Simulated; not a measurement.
Results of a calculation; reference values are marked as such.
Initial-state core-level shifts of the lawrencium ion Lr2+ when its valence configuration changes from [Rn] 5f14 7s1. Level of theory: Dirac Kohn-Sham, PBE, spin-unpolarised, spherical densities, finite nucleus; open shells fill j = l - 1/2 first; Fermi nuclear charge, rms radius 5.95 fm (estimated from 0.836 A^(1/3) + 0.57 fm) (a radial shooting solver on a logarithmic mesh with Libxc functionals). Shifts are changes of the shell-averaged eigenvalues in eV (positive: less bound); the change of the density at the nucleus, which sets a Mossbauer isomer shift, is in e/bohr^3, on a base of 1.574e+07.

valence                3p       5s       5p       6s  density at nucleus
5f13 7s2           -8.598   -8.449   -8.318   -6.231               +1032
5f12 7s1 7p2      -19.908  -19.492  -19.190  -14.635               +1020
5f12 6d2 7s1      -13.418  -13.043  -12.730   -8.220                +651
5f13 7s1 7p1       -9.680   -9.533   -9.403   -7.315                +474
5f13.5 7s1 7p0.5   -4.766   -4.707   -4.647   -3.652                +228
5f14 7p1           -1.117   -1.121   -1.122   -1.135                -508
5f14 6d0.5 7s0.5   +0.892   +0.895   +0.900   +0.942                -308
5f13 6d1 7p1       -7.649   -7.510   -7.370   -5.249                -231
5f11 7s1 7p3      -31.582  -30.755  -30.239  -22.861               +1545

Time and hardware: 10 timed runs behind this took 0.2 to 0.23 s of wall time each (median 0.22 s), on one thread (processor not recorded).
